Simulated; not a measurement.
Several starts with the same atoms were relaxed. C2H9NSi, drawn as CNC[SiH3]. Multiplicity 1 throughout.

Atoms are numbered as in this geometry, which each start damages in one way:

```xyz
13

C      1.2457     1.1917     0.2978
N      1.1946    -0.2220    -0.0831
C      0.0135    -0.8976     0.4736
Si    -1.5637    -0.5292    -0.4909
H      2.1793     1.6428    -0.0989
H      1.2593     1.2966     1.4039
H      0.3833     1.7511    -0.1228
H      1.1828    -0.2912    -1.1277
H      0.1813    -1.9936     0.4273
H     -0.1331    -0.6315     1.5430
H     -2.6596    -1.3495     0.0453
H     -1.3605    -0.8576    -1.9096
H     -1.9229     0.8900    -0.3579
```
Charge 0, spin multiplicity 1.

Method: B3LYP (VWN5)/def2-TZVP, restricted.

|  | start | first stationary point | final structure | point group | ΔE (kcal/mol) |
|---|---|---|---|---|---|
| A | positions of C1 and Si4 exchanged | minimum | CCN[SiH3] | C1 | 0.0 |
| B | all coordinates scaled by 0.85 | minimum | same bonds | C1 | 23.4 |
| C | positions of N2 and C3 exchanged | minimum | lost C–N, N–H, C–Si, C–H …; formed C–C, N–Si, N–H, N–H … (bonds: 1 C–C, 4 C–H, 1 C–N, 2 H–N, 3 H–Si, 1 N–Si) | C1 | 72.7 |
| D | bond C3-H10 stretched by 0.9 A | minimum | same bonds | C1 | 23.4 |
| E | all coordinates scaled by 1.20 | minimum | same bonds | C1 | 23.4 |

ΔE is the electronic energy of the final structure above the lowest one found. Bonds are judged by distance (1.2 times the sum of covalent radii, 1.32 for bridging hydrogen, 1.5 where pieces are held stiffly; atoms across a flat four-ring of two O, N, S or halogen bridges, and doubly bridged s-block atoms, are not joined). An optimiser finds the nearest stationary point, so a lower structure may exist.
